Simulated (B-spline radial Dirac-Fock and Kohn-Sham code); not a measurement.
## How core holes in No⁺ decay

System: nobelium as No⁺ in the configuration [Rn] 5f13 7s2 (not the ground configuration).

Input of the calculation (task.json; shells as n, l, electrons):

```json
{"items": [{
  "Z": 102,
  "q": 1,
  "cfg": [[1, 0, 2], [2, 0, 2], [2, 1, 6], [3, 0, 2], [3, 1, 6], [3, 2, 10], [4, 0, 2], [4, 1, 6], [4, 2, 10], [4, 3, 14], [5, 0, 2], [5, 1, 6], [5, 2, 10], [5, 3, 13], [6, 0, 2], [6, 1, 6], [7, 0, 2]],
  "A": 259,
  "rrms": 5.8989,
  "do": ["binding", "quiet", "decay"],
  "holes": ["K", "L1", "L2", "L3", "M1", "M2", "M3", "M4", "M5", "N1", "N2", "N3", "N4", "N5", "N6", "N7"]
}]}
```

Command: `python xray_run.py task.json out`

The computed values come from a radial finite-basis atomic code: one-electron (LDA, Dirac) transition rates at Dirac-Fock energies.

Partial widths are in eV. Coster-Kronig decay leaves a hole in the same principal shell; its rates are the weakest part of the model, often 1.5 to 2.5 times too large and more for N holes. Holes without an open Auger channel, or with an unreliable SCF state, are not listed.

| hole | radiative | Auger | Coster-Kronig | total | fluorescence yield | lifetime (fs) |
| --- | --- | --- | --- | --- | --- | --- |
| K | 137 | 2.53 | 0 | 139 | 0.982 | 0.00472 |
| L1 | 4.22 | 2.40 | 11.2 | 17.8 | 0.236 | 0.0369 |
| L2 | 7.09 | 3.16 | 2.62 | 12.9 | 0.551 | 0.0511 |
| L3 | 5.78 | 5.17 | 0 | 11.0 | 0.528 | 0.0601 |
| M1 | 0.224 | 1.91 | 19.2 | 21.3 | 0.0105 | 0.0308 |
| M2 | 0.230 | 2.00 | 14.8 | 17.0 | 0.0136 | 0.0387 |
| M3 | 0.260 | 3.06 | 9.24 | 12.6 | 0.0207 | 0.0524 |
| M4 | 0.365 | 4.25 | 0.512 | 5.13 | 0.0711 | 0.128 |
| M5 | 0.332 | 4.60 | 0 | 4.94 | 0.0672 | 0.133 |
| N1 | 0.0161 | 0.659 | 14.5 | 15.2 | 0.00106 | 0.0434 |
| N2 | 0.0189 | 0.699 | 11.9 | 12.6 | 0.00150 | 0.0522 |
| N3 | 0.0125 | 0.817 | 8.97 | 9.80 | 0.00127 | 0.0671 |
| N4 | 0.00893 | 0.969 | 5.47 | 6.45 | 0.00138 | 0.102 |
| N5 | 0.00696 | 1.11 | 4.98 | 6.10 | 0.00114 | 0.108 |
